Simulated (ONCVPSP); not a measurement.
Pseudopotentials across the periodic table

Generated with ld1.x 7.5 (TM, RRKJ, ultrasoft, PAW), atompaw 4.2 or ONCVPSP 4.0.1. The cutoff is in Ry: for ld1.x and atompaw files where the sum of valence levels is converged to 10 mRy in a Bessel basis, for ONCV files where the hardest occupied wave has 1 mHa per electron of residual kinetic energy. The error is the largest all-electron minus pseudo excitation energy over each file’s own four to seven test configurations (ionisations up to +4, promotions, holes and added fractions of an electron), all of which were solved. The labels leave out finer settings (local radius, basis sizes, second energies), which also bear on the numbers. Spin-polarised tests are not counted. The rows are a selection from randomly drawn settings: files with unsolved tests, undetermined cutoffs or missed reference levels are left out.

| element | potential | cutoff (Ry) | largest error (meV) | bound ghosts |
| --- | --- | --- | --- | --- |
| N | ONCV, LDA (Perdew-Wang 92), scalar-relativistic, rc 1.00/1.75 (sp), local smoothed, core correction yes, reference 2s2 2p3, qcut 7.1/9.1, projectors 2/2 | 52 | +849 | none |
| O | ONCV, PBE, scalar-relativistic, rc 0.70/1.35 (sp), local smoothed, core correction no, reference 2s2 2p4, qcut 9.5/11.5, projectors 2/3 | 83 | +424 | none |
| P | ONCV, PBE, scalar-relativistic, rc 1.70/1.75 (sp), local smoothed, core correction yes, reference 3s2 3p3, qcut 3.4/3.8, projectors 2/2 | 60 | +64 | none |
| Cl | ONCV, PBE, non-relativistic, rc 1.08/1.08 (sp), local p, core correction yes, reference 3s2 3p4.5, qcut 4.7/6.2, projectors 2/0 | 99 | +2.7 | none |
| Ag | ONCV, LDA (Perdew-Wang 92), fully relativistic, rc 1.45/1.10/1.30 (spd), local smoothed, core correction yes, reference 4s2 4p6 4d10, qcut 9/9.1/8.4, projectors 2/2/2 | 74 | +6.9 | none |
| Bk | ONCV, PBEsol, scalar-relativistic, rc 2.10/2.60/2.60/1.55 (spdf), local smoothed, core correction yes, reference 5f9 6s2 6p6 7s1.5 7p0.5, qcut 6.1/6/4.3/10.4, projectors 2/2/3/2 | 92 | -93 | none |

Task: Fill in the row for Ag: ONCV, PBEsol, scalar-relativistic, rc 2.30/2.05/1.65 (spd), local smoothed, core correction yes, reference 4d10 5s0.5, qcut 2.5/3.3/11.1, projectors 1/2/2.

Result: cutoff 68 Ry, largest error -90 meV, bound ghosts: none.

Run times: 7 timed runs behind this needed 2 to 12 s of wall time each (median 3.2 s), on one thread (processor not recorded).
